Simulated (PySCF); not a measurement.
Isomers of C3H9NOSi2, one GFN2-xTB conformer each. Single-point energies are computed at PBE0/pcSseg-1 (PySCF, gas phase, no added dispersion term), electronic only.

Problem. Rank them by PBE0/pcSseg-1 energy, lowest first (kJ/mol).
A. `[CH2:1]=[N:2][Si@H:3]1[CH2:4][CH2:5][SiH2:6][O:7]1` with C1–N2–Si3–C4 123°, N2–Si3–C4–C5 134°, Si3–C4–C5–Si6 -30°, C4–C5–Si6–O7 25°, C5–Si6–O7–Si3 -9°
B. `[CH:1]#[C:2][SiH2:3][O:4][SiH2:5][NH:6][CH3:7]` with C2–Si3–O4–Si5 -112°, Si3–O4–Si5–N6 -86°, O4–Si5–N6–C7 -178°
C. `[O:1]=[CH:2][N:3]1[SiH2:4][CH2:5][CH2:6][SiH2:7]1` with O1–C2–N3–Si4 0°, C2–N3–Si4–C5 -176°, N3–Si4–C5–C6 -26°, Si4–C5–C6–Si7 37°, C5–C6–Si7–N3 -30°
D. `[O:1]=[CH:2][NH:3][SiH:4]1[CH2:5][SiH2:6][CH2:7]1` with O1–C2–N3–Si4 0°, C2–N3–Si4–C5 -170°
E. `[OH:1][Si@@:2]1([NH:3][SiH3:4])[CH:5]=[CH:6][CH2:7]1` with H–O1–Si2–N3 -178°, O1–Si2–N3–Si4 -169°
F. `[CH3:1][O:2][CH2:3][SiH2:4][SiH2:5][C:6]#[N:7]` with C1–O2–C3–Si4 -168°, O2–C3–Si4–Si5 32°, C3–Si4–Si5–C6 41°
G. `[CH3:1][SiH2:2][O:3][Si@H:4]([CH3:5])[C:6]#[N:7]` with C1–Si2–O3–Si4 22°, Si2–O3–Si4–C5 120°
H. `[N:1]#[C:2][C@H:3]([SiH3:4])[CH2:5][O:6][SiH3:7]` with C2–C3–C5–O6 149°, C3–C5–O6–Si7 169°
I. `[O:1]=[CH:2][NH:3][C@:4]1([SiH3:5])[CH2:6][SiH2:7]1` with O1–C2–N3–C4 1°, C2–N3–C4–Si5 -10°
J. `[CH3:1][CH2:2][O:3][Si@@H:4]([SiH3:5])[C:6]#[N:7]` with C1–C2–O3–Si4 178°, C2–O3–Si4–Si5 -175°

Solution. G (0.0), A (51.7), C (82.6), E (98.6), D (125.2), B (182.0), J (215.6), H (286.3), F (344.3), I (361.4).

As drawn, the lowest has a C≡N group and an Si–O bond, which the highest lacks; the highest has a three-membered ring, a C=O bond and an N–H bond, which the lowest lacks. GFN2-xTB itself gives, in the same order: 64.8, 0.0, 52.3, 135.9, 229.9, 60.0, 223.3, 143.9, 398.3, 321.5. GFN2-xTB puts C=N[Si@H]1CC[SiH2]O1 lowest instead; measured from each level's own lowest isomer, the values differ by up to 142.4 kJ/mol (N#C[C@H]([SiH3])CO[SiH3]: 143.9 against 286.3).

Problem. Which frontier levels, dipoles and rotational constants go with these structures?

Solution. 
```json
{"SMILES": "C[SiH2]O[Si@H](C)C#N", "HOMO (eV, PBE0/pcSseg-1)": "-8.71", "LUMO (eV)": "-0.49", "dipole (D)": "3.01", "A, B, C (MHz)": "2257, 1200, 850.7"}
{"SMILES": "C=N[Si@H]1CC[SiH2]O1", "HOMO (eV, PBE0/pcSseg-1)": "-7.10", "LUMO (eV)": "-0.93", "dipole (D)": "2.01", "A, B, C (MHz)": "3935, 1209, 1034"}
{"SMILES": "O=CN1[SiH2]CC[SiH2]1", "HOMO (eV, PBE0/pcSseg-1)": "-7.63", "LUMO (eV)": "0.10", "dipole (D)": "3.81", "A, B, C (MHz)": "2872, 1619, 1088"}
{"SMILES": "O[Si@@]1(N[SiH3])C=CC1", "HOMO (eV, PBE0/pcSseg-1)": "-7.15", "LUMO (eV)": "-0.11", "dipole (D)": "0.99", "A, B, C (MHz)": "2569, 1335, 1042"}
{"SMILES": "O=CN[SiH]1C[SiH2]C1", "HOMO (eV, PBE0/pcSseg-1)": "-7.68", "LUMO (eV)": "0.07", "dipole (D)": "3.14", "A, B, C (MHz)": "4133, 1085, 986.7"}
{"SMILES": "C#C[SiH2]O[SiH2]NC", "HOMO (eV, PBE0/pcSseg-1)": "-6.75", "LUMO (eV)": "-0.27", "dipole (D)": "0.93", "A, B, C (MHz)": "6436, 666.7, 618.3"}
{"SMILES": "CCO[Si@@H]([SiH3])C#N", "HOMO (eV, PBE0/pcSseg-1)": "-8.64", "LUMO (eV)": "-1.12", "dipole (D)": "3.48", "A, B, C (MHz)": "1844, 1181, 790.6"}
{"SMILES": "N#C[C@H]([SiH3])CO[SiH3]", "HOMO (eV, PBE0/pcSseg-1)": "-8.58", "LUMO (eV)": "-0.15", "dipole (D)": "4.39", "A, B, C (MHz)": "3251, 938.8, 765.9"}
{"SMILES": "COC[SiH2][SiH2]C#N", "HOMO (eV, PBE0/pcSseg-1)": "-7.88", "LUMO (eV)": "-0.61", "dipole (D)": "3.33", "A, B, C (MHz)": "1754, 1704, 1043"}
{"SMILES": "O=CN[C@]1([SiH3])C[SiH2]1", "HOMO (eV, PBE0/pcSseg-1)": "-6.53", "LUMO (eV)": "-0.23", "dipole (D)": "4.49", "A, B, C (MHz)": "2881, 1404, 1121"}
```

Time and hardware: 10 timed runs behind this (PBE0/pcSseg-1 NMR shielding; inputs of 16 atoms) needed 18 to 79 s of wall time each (median 44 s), on one thread of various Arm Neoverse and Intel Xeon processors. The hosts were shared with other jobs.
